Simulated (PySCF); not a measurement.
# Si3GeH10N2

The system: Si3GeH10N2, a germylene (divalent Ge1, bonded to 2 N); neutral, singlet. The structure, one conformer, was relaxed in the gas phase by PBE0-D3(BJ)/def2-SVP. No frequency run checks that it is a minimum.

SMILES: [SiH3][NH][Ge][N]([SiH3])[SiH3]

Coordinates in Å:
```
Ge1     1.047    1.642   -0.275
N2      0.431    0.960   -1.878
Si3    -0.908   -0.072   -2.349
N4      0.450    0.311    0.919
Si5     0.052    0.857    2.540
Si6     0.526   -1.417    0.604
H7      0.837    1.470   -2.662
H8     -1.925   -0.075   -1.258
H9     -1.511    0.483   -3.600
H10    -0.504   -1.487   -2.619
H11     0.829    0.111    3.578
H12    -1.403    0.679    2.842
H13     0.374    2.316    2.618
H14     1.439   -1.666   -0.551
H15    -0.809   -2.017    0.294
H16     1.064   -2.107    1.818
```

Shieldings: GIAO PBE0/pcSseg-1. Shifts are against computed references at the same level: H TMS (σ 31.27 ppm), Si TMS (σ 352.0 ppm). Core levels by delta-SCF with SCAN, pcX-2 on the ionised atom and pcseg-1 elsewhere, spin-free X2C (2p3/2 is the spin-free 2p value less a third of a first-order spin-orbit splitting); from the vacuum level, for chosen atoms.

Question: Give the NMR and core-level values of the distinct atoms.

Answer: 
| atoms | bonded to | σ (ppm) | δ (ppm) | core level (eV) |
| --- | --- | --- | --- | --- |
| Ge1 | 2 N | 940.3 | - | - |
| N2 | 1 Ge + 1 Si + 1 H | 125.0 | - | 1s 403.91 |
| Si3 | 1 N + 3 H | 411.5 | -59.5 | 2p3/2 106.88 |
| N4 | 1 Ge + 2 Si | 157.6 | - | 1s 403.41 |
| Si5 | 1 N + 3 H | 404.9 | -52.9 | 2p3/2 106.87 |
| Si6 | 1 N + 3 H | 406.3 | -54.3 | 2p3/2 106.81 |
| H7 | 1 N | 27.13 | 4.14 | - |
| H8 H9 H10 | 1 Si | 26.48 | 4.79 | - |
| H11 H12 H13 | 1 Si | 26.40 | 4.86 | - |
| H14 H15 H16 | 1 Si | 26.33 | 4.94 | - |

Values are those of this one static structure, with the three H of a rotating XH3 group averaged; atoms that internal rotation interchanges would show their mean in an NMR spectrum.

Question: By CAM-B3LYP/def2-SVPD (TDDFT singlets, Tamm-Dancoff triplets, ionisation by delta-SCF), where does absorption start, and what does vertical ionisation take?

Answer: The lowest singlet lies at 4.28 eV (f 0.039), the strongest of the first 6 at 6.21 eV (f 0.165), the lowest triplet at 2.99 eV; vertical ionisation takes 8.84 eV.

Shieldings and excitations lack spin-orbit coupling, which matters at and next to atoms heavier than Zn.

The 3 runs behind this took 9.2 min in all, one thread each of Arm Neoverse V1 on a shared host, launched as `OMP_NUM_THREADS=1 python cluster_run.py task.json out`.
